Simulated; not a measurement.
Reactions of H7OPSi2 (`OP[SiH2][SiH3]`).

Computed with an electronic-structure code on PBE0-D4/def2-TZVP structures; ΔE is electronic, products minus reactants. CCSD(T)/CBS is the MP2 limit (def2-TZVPP, def2-QZVPP) plus CCSD(T) − MP2 in def2-TZVPP, frozen cores. This one scheme is used for every species. Elements past krypton have def2 core potentials. For Ga, Ge, Sb, Sn, Te outer-core shells are correlated without core-valence functions, which leaves a few kJ/mol of doubt a bond. Scalar relativity is left out up to krypton. One conformer a species, not always the lowest. Close contacts that the SMILES don't draw, and that count in the energies: Ga···O 2.19 Å in `OP[SiH2][GaH2]`.

**Question.** Order these by ΔE at CCSD(T)/CBS, lowest first. (Best estimate.)
A. `OP[SiH2][SiH3]` + `N=C(N)O` → `N=C(N)[SiH3]` + `O[SiH2]PO`
B. `OP[SiH2][SiH3]` + `[CH]1=[CH][GeH2]1` → `[SiH3][C]1=[CH][GeH2]1` + `OP[SiH3]`
C. `OP[SiH2][SiH3]` + `N[SiH2]F` → `F[SiH2]N[SiH3]` + `OP[SiH3]`
D. `OP[SiH2][SiH3]` + `[GaH2][O][SbH2]` → `OP[SiH2][GaH2]` + `[SiH3][O][SbH2]`
E. `OP[SiH2][SiH3]` + `CC[SiH2][TeH]` → `CC[SiH2]PO` + `[SiH3][SiH2][TeH]`
F. `OP[SiH2][SiH3]` + `OC1C=C1` → `O[SiH2]PO` + `[SiH3]C1C=C1`
G. `OP[SiH2][SiH3]` + `CC[NH][SnH3]` → `CC[SiH2]PO` + `[SiH3][NH][SnH3]`
H. `OP[SiH2][SiH3]` + `S[SiH2][GaH2]` → `OP[SiH2][GaH2]` + `[SiH3][SiH2]S`

**Answer.** F (-134.1 kJ/mol), G (-120.7 kJ/mol), A (-86.5 kJ/mol), D (-67.7 kJ/mol), C (-45.7 kJ/mol), H (-35.9 kJ/mol), B (-18.4 kJ/mol), E (+2.7 kJ/mol).

Largest T1 diagnostic: 0.016, for `[GaH2][O][SbH2]`.

Wall-clock times of runs on species here (7 to 14 atoms): PBE0-D4/def2-TZVPP single point (21 runs), 1.6 to 6 s each on 2 to 4 threads; PBE0-D4/def2-TZVP vibrational analysis (17 runs), 37 s to 4.4 min each on 2 to 4 threads, plus one NVIDIA H100 GPU for 2 of the runs. They ran on various AMD EPYC, Arm Neoverse and Intel Xeon processors (where recorded). Some hosts and some GPUs were shared with other jobs. The program was a development build.
